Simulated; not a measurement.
Reactions of `BCB(C)C`.

Program: an electronic-structure code. Geometries: PBE0-D4/def2-TZVP. ΔE: electronic, gas phase. CBS: MP2 limit from def2 TZ/QZ plus the TZ coupled-cluster correction, frozen cores. This one scheme is used for every species. Functionals use def2-TZVPP. For Ge, Se outer-core shells are correlated without core-valence functions, which leaves a few kJ/mol of doubt a bond. Scalar relativity is left out up to krypton. One conformer a species, not always the lowest. Close contacts that the SMILES don't draw, and that count in the energies: S···B 2.14 Å in `BCSBO`.

| reaction | CCSD(T)/CBS(def2) (kcal/mol) |
| --- | --- |
| `BCB(C)C` + `OBS` → `BCSBO` + `CBC` | 11.9 |
| `BCB(C)C` + `O[SiH]1CN1` → `B[Si]1(O)CN1` + `CB(C)C` | ? |
| `BCB(C)C` + `CCl` → `CB(C)CCl` + `BC` | 3.1 |
| `BCB(C)C` + `[ZnH2]` → `C[B](C)[ZnH]` + `BC` | 12.4 |
| `BCB(C)C` + CH₃SH → `CSB(C)C` + `BC` | -18.4 |
| `BCB(C)C` + `[SiH3]C[SeH]` → `CB(C)[SeH]` + `BCC[SiH3]` | ? |
| `BCB(C)C` + `OB(S)Cl` → `BSB(O)Cl` + `CB(C)C` | -13.4 |
| `BCB(C)C` + `FC(F)(F)[SeH]` → `C[Se]C(F)(F)F` + `BCBC` | 10.1 |
| `BCB(C)C` + `CNCN` → `CNB(C)C` + `BCCN` | -28.5 |
| `BCB(C)C` + `O[CH2][GeH3]` → `B[CH](O)[GeH3]` + `CB(C)C` | ? |

Fill in the missing values. (An estimate is asked.)

Computed: `BCB(C)C` + `O[SiH]1CN1` → `B[Si]1(O)CN1` + `CB(C)C`: +11.2 kcal/mol; `BCB(C)C` + `[SiH3]C[SeH]` → `CB(C)[SeH]` + `BCC[SiH3]`: -13.9 kcal/mol; `BCB(C)C` + `O[CH2][GeH3]` → `B[CH](O)[GeH3]` + `CB(C)C`: -1.0 kcal/mol.

Largest T1 diagnostic: 0.016, for `[ZnH2]`.

Wall times of runs on species here (3 to 15 atoms): PBE0-D4/def2-TZVPP single point (27 runs), 0.35 to 6.5 s each; PBE0-D4/def2-TZVP relaxation (27 runs), 2.7 s to 1.7 min each; CCSD(T)/def2-TZVPP single point (25 runs), 1.4 s to 15 min each; PBE0-D4/def2-TZVP vibrational analysis (23 runs), 7.5 s to 5.2 min each. They ran on 2 to 4 threads of various AMD EPYC, Arm Neoverse and Intel Xeon processors (where recorded). Some hosts were shared with other jobs. The program was a development build.
